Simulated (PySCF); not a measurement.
An unknown gives this computed stick spectrum. Method used: PySCF 2.14.0, density-fitted response routines, TDDFT CAM-B3LYP/def2-SVPD, vertical, gas phase, core orbitals frozen in the response. Geometries: GFN2-xTB, one conformer each.

```
state  ν̃ (cm⁻¹)       f  main configurations (H = HOMO, L = LUMO)
   S1      45790  0.0006                                 H→L (88%)
   S2      51770  0.0006                  H→L+4 (24%), H-2→L (14%)
   S3      52550   0.016                  H-1→L (37%), H→L+1 (29%)
   S4      53330   0.065     H→L+1 (33%), H-1→L (16%), H-2→L (14%)
   S5      54490  0.0052     H-2→L (43%), H→L+1 (14%), H→L+4 (11%)
   S6      56420   0.012    H-1→L+1 (16%), H-2→L (10%), H→L+3 (9%)
   S7      57920   0.013  H-1→L (24%), H-1→L+1 (20%), H-1→L+4 (9%)
   S8      59040   0.078   H→L+3 (35%), H-2→L+1 (24%), H-3→L (15%)
```

Triplets computed (Tamm–Dancoff): 5.10, 5.48, 5.84 eV.

Orbital energies (eV): HOMO-3 -10.46, HOMO-2 -9.72, HOMO-1 -9.29, HOMO -8.63, LUMO 0.29, LUMO+1 0.84, LUMO+2 1.26.

**Question.** Which structure fits?
A. `O=C[C@H]1[SiH2][SiH2][SiH2]C1=O`
B. `C#C[C@@H]1CC[SiH2][Si@H]1F`
C. `O=C1[SiH2][SiH2][SiH2][C@H]1F`

**Answer.** B. Its S1, at 5.68 eV, is the highest among the candidates; the nearest of the others has S1 at 3.45 eV. S1 is HOMO→LUMO (88%). Löwdin shares by element: HOMO carbon 60% or more, silicon 14% or more (atoms not listed hold the other 27%); LUMO silicon 55%, hydrogen 14% or more (atoms not listed hold the other 31%). At the same level the other candidates give, for their lowest levels:
- `O=C[C@H]1[SiH2][SiH2][SiH2]C1=O`: 3.45 eV (f 0.002); 4.33 eV (f 0.001); 5.00 eV (f 0.018); 5.58 eV (f 0.001); 5.71 eV (f 0.007); T1 2.86 eV; HOMO -8.33, LUMO -0.56 eV
- `O=C1[SiH2][SiH2][SiH2][C@H]1F`: 3.31 eV (f 0.002); 5.53 eV (f 0.005); 5.65 eV (f 0.015); 5.84 eV (f 0.023); 6.26 eV (f 0.011); T1 2.72 eV; HOMO -8.35, LUMO -0.70 eV

Run times: 3 timed runs behind this (TDDFT CAM-B3LYP/def2-SVPD; inputs of 14 to 17 atoms) took 83 s to 2 min of wall time each, on one thread of Arm Neoverse N1 or Intel Xeon at 2.7 GHz. The hosts were shared with other jobs, which can slow a run.
